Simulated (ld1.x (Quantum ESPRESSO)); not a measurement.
# Configuration tests for nitrogen (TM)

| Quantity | Value |
| --- | --- |
| Element | nitrogen |
| Generator | ld1.x (Quantum ESPRESSO) 7.5 |
| Type | norm-conserving Troullier–Martins (Kleinman–Bylander form) |
| Functional | PBE |
| Relativity | fully relativistic |
| Frozen core | [He] |
| Valence charge | 5 |
| Reference configuration | 2s2 2p3 |
| Partial waves | 2p (bound): rc 2.15 bohr; 3d channel at 0.35 Ry: rc 2.35 bohr; 2s (bound): rc 0.90 bohr |
| Local potential | the s channel |
| Core correction | none |

Open shells are filled in proportion to 2j + 1 (rel_dist='average').

Energies are relative to the spin-unpolarised reference configuration 2s2 2p3; without spin polarisation the order of configurations can differ from experiment.

```
valence configuration  charge  ΔE all-electron (eV)  error AE − PS (meV)
              2s2 2p2      +1                13.591                  +52
              2s2 2p1      +2                42.445                 +487
              2s2 2p0      +3                89.528                +2013
            2s2 2p2.5    +0.5                 5.093                 +7.3
              2s0 2p5       0                23.041                  -31
              2s1 2p3      +1                25.372                  -94
              2s1 2p0      +4               167.346                +3284
```

Time and hardware: the run behind this needed 0.84 s on one thread (processor not recorded).
